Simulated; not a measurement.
The berkelium ion Bk59+, 38 electrons, occupied as [Kr] 4d2.

All-electron calculation, scalar-relativistic Kohn-Sham, PBEsol, spin-polarised, spherical densities, finite nucleus; open shells are filled with parallel spins first (spin-orbit coupling, left out, can overturn this in heavy ions); Fermi nuclear charge, rms radius 5.82 fm (estimated from 0.836 A^(1/3) + 0.57 fm). Program: a radial shooting solver on a logarithmic mesh with Libxc functionals.

Energy parts (eV):
part                       energy
total                  -795824.58
kinetic                 971686.61
electron-nucleus      -1898838.48
Hartree                 141473.04
exchange-correlation    -10145.75

Orbitals (lengths in bohr, moments of r in powers of bohr):
orbital  occ.  eigenvalue (eV)      <r>
1s up       1        -135418.3  0.01260
1s down     1        -135418.2  0.01260
2s up       1        -28592.10  0.05282
2s down     1        -28588.74  0.05281
2p up       3        -23931.59  0.04995
2p down     3        -23928.62  0.04994
3s up       1        -9739.026   0.1349
3s down     1        -9737.047   0.1349
3p up       3        -8448.413   0.1396
3p down     3        -8446.209   0.1396
3d up       5        -7451.498   0.1268
3d down     5        -7448.442   0.1268
4s up       1        -4590.307   0.2703
4s down     1        -4581.384   0.2704
4p up       3        -4116.388   0.2849
4p down     3        -4107.602   0.2850
4d up       2        -3719.794   0.2824
4d down     0        -3710.976   0.2825

The highest occupied level is 4d up at -3719.8 eV. For comparison, the ionisation energy in NIST's Atomic Spectra Database is 3797 eV (theoretical). In exact Kohn-Sham theory the highest level is minus the ionisation energy, but local and semilocal functionals leave it too shallow, through self-interaction and a potential that decays too fast; potentials with the right tail come closer.

The run behind this needed 0.2 s of wall time on one thread (processor not recorded).
